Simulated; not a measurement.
Q: Dipole-allowed excitations along the series with 80 electrons in [Hg]. Method: scalar-relativistic Kohn-Sham, LB94 model potential, spin-unpolarised, spherical densities, finite nucleus; Fermi nuclear charge, rms radius of each element as measured or else 0.836 A^(1/3) + 0.57 fm; computed with a radial shooting solver on a logarithmic mesh with Libxc functionals. Time-dependent linear response with the Hartree and adiabatic LDA kernel, continuum included through the Sternheimer equations, no spin-orbit coupling, so fine structure and intercombination lines are absent. Lines are the poles of the dipole polarisability below minus the highest occupied eigenvalue, found on a grid refined at the orbital gaps; the lowest seven at most are given, and weak or close lines can be missed. The first line takes the name of the lowest orbital gap if no other gap lies below it; otherwise a line is named after a gap within 0.6 % of it, if that gap stands alone.

species  -e(HOMO) (eV)  lowest orbital gap (eV)  first line (eV)     f  strongest line (eV)  its f  static alpha (bohr^3)
Ac9+            152.29             6s-6p 26.634   29.622 (6s-6p)  1.80  103.00 (unassigned)   7.49                  2.580
Pa11+           195.75             6s-6p 31.805   35.113 (6s-6p)  1.85  119.86 (unassigned)   11.4                  1.912

Estimate the first line of Th10+, its oscillator strength and the static polarisability.

A: 32.318 eV (6s-6p), f = 1.82, alpha = 2.212 bohr^3.

Timing: 3 timed runs behind this took 7.5 to 12 s of wall time each, on one thread (processor not recorded).
